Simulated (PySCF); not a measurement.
Isomers of C5H6F2O. Method: TDDFT wB97X-D/def2-SVPD, vertical, gas phase, core orbitals frozen in the response (PySCF 2.14.0, density-fitted response routines). Geometries: GFN2-xTB; one conformer of each isolated species. Triplets are in the Tamm–Dancoff approximation.

A. `FC(F)O[C@]12C[C@H]1C2`
B. `FC(F)[C@H]1C=CCO1`
C. `C=C=CCOC(F)F`
D. `FC(F)/C=C/[C@@H]1CO1`

Lowest singlet levels (six at most, fewer where fewer were computed) with oscillator strengths:

1. 6.06 eV (f 0.000); 6.31 eV (f 0.001); 7.36 eV (f 0.016); 7.77 eV (f 0.196); 7.84 eV (f 0.144); 7.96 eV (f 0.835); T1 4.76 eV
2. 6.52 eV (f 0.121); 7.37 eV (f 0.002); 7.83 eV (f 0.148); 8.05 eV (f 0.011); 8.24 eV (f 0.030); 8.36 eV (f 0.017); T1 4.49 eV
3. 6.64 eV (f 0.211); 7.00 eV (f 0.211); 7.90 eV (f 0.004); 8.04 eV (f 0.035); 8.27 eV (f 0.019); 8.50 eV (f 0.011); T1 4.31 eV
4. 7.65 eV (f 0.034); 7.95 eV (f 0.010); 8.36 eV (f 0.017); 8.40 eV (f 0.074); 8.64 eV (f 0.015); 8.79 eV (f 0.006); T1 6.96 eV

Question: Which spectrum belongs to which structure?

Answer: 1 = C, 2 = B, 3 = D, 4 = A.
- A: S1 at 7.65 eV, HOMO→LUMO (88%); Löwdin shares by element: HOMO carbon 73% or more (atoms not listed hold the other 27%); LUMO carbon 43% or more, hydrogen 11% or more (atoms not listed hold the other 46%); HOMO -9.47 and LUMO 2.30 eV.
- B: S1 at 6.52 eV, HOMO→LUMO (91%); Löwdin shares by element: HOMO carbon 44% or more, oxygen 20% (atoms not listed hold the other 36%); LUMO carbon 68% or more, hydrogen 5% or more (atoms not listed hold the other 26%); HOMO -9.21 and LUMO 1.69 eV.
- C: S1 at 6.06 eV, HOMO-1→LUMO (61%), HOMO→LUMO+1 (28%); Löwdin shares by element: HOMO carbon 77% or more, oxygen 7% (atoms not listed hold the other 17%); LUMO carbon 75% or more (atoms not listed hold the other 25%); HOMO -10.08 and LUMO 1.43 eV.
- D: S1 at 6.64 eV, HOMO→LUMO (69%), HOMO-1→LUMO (26%); Löwdin shares by element: HOMO carbon 63% or more, oxygen 12% (atoms not listed hold the other 25%); LUMO carbon 73% or more (atoms not listed hold the other 27%); HOMO -9.70 and LUMO 1.08 eV.
B and D have S1 within 0.12 eV of each other; their strongest listed levels stand at 7.83 eV (f 0.148) and 6.64 eV (f 0.211).

Time and hardware: 4 timed runs behind this (TDDFT wB97X-D/def2-SVPD; inputs of 14 atoms) needed 27 to 62 s of wall time each, on one thread (processor not recorded).
